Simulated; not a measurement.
All-electron atom: Ta in [Xe] 4f14 5d3 6s2.

All-electron calculation, Dirac Kohn-Sham, LDA (Slater exchange, Perdew-Wang correlation), spin-unpolarised, spherical densities, finite nucleus; open shells fill j = l - 1/2 first; Fermi nuclear charge, rms radius 5.3507 fm. Program: a radial shooting solver on a logarithmic mesh with Libxc functionals.

Energy parts (eV):
| part | energy |
|---|---|
| total | -424889.48 |
| kinetic | 476636.67 |
| electron-nucleus | -1059787.26 |
| Hartree | 166642.23 |
| exchange-correlation | -8381.13 |

Orbitals (lengths in bohr, moments of r in powers of bohr; <r^-3> diverges for s and p1/2; r(max) is where P^2 peaks):
orbital  occ.  eigenvalue (eV)      <r^2>       <r^4>  <r^-3>   r(max)
1s1/2       2        -67196.51  0.0004795   6.224e-07       -  0.01169
2s1/2       2        -11539.05   0.007327  0.00009361       -  0.06710
2p1/2       2        -11033.97   0.005236  0.00005646       -  0.04993
2p3/2       4        -9765.250   0.006439  0.00008130   15560  0.05667
3s1/2       2        -2642.407    0.04795    0.003477       -   0.1891
3p1/2       2        -2416.831    0.04403    0.003073       -   0.1771
3p3/2       4        -2143.780    0.05066    0.004027    3498   0.1910
3d3/2       4        -1760.539    0.03935    0.002746   603.9   0.1496
3d5/2       6        -1701.007    0.04117    0.002983   516.1   0.1535
4s1/2       2        -537.6670     0.2382     0.08255       -   0.4295
4p1/2       2        -444.5984     0.2460     0.09055       -   0.4294
4p3/2       4        -381.4904     0.2823      0.1192   807.9   0.4589
4d3/2       4        -228.0282     0.3099      0.1559   121.6   0.4563
4d5/2       6        -216.4328     0.3238      0.1702   101.7   0.4657
5s1/2       2         -72.5976      1.365       2.766       -   0.9888
5p1/2       2         -45.5482      1.694       4.462       -    1.064
5p3/2       4         -36.7337      2.013       6.367   110.3    1.151
4f5/2       6         -25.5423     0.5121      0.6640   17.79   0.4378
4f7/2       8         -23.5571     0.5316      0.7249   16.94   0.4430
6s1/2       2          -5.5193      12.42       249.1       -    2.762
5d3/2       3          -3.9375      6.029       80.67   6.389    1.564
5d5/2       0          -3.3590      6.709       101.8   5.019    1.621

The highest occupied level is 5d3/2 at -3.937 eV. Summed over all electrons, <r^2> = 70.55 bohr^2, which gives a Langevin (diamagnetic) susceptibility term of -55.9 x 10^-6 cm^3/mol. The electron density at the nucleus is 1.307e+06 e/bohr^3.

Cost: the run behind this took 0.23 s on one thread (processor not recorded).
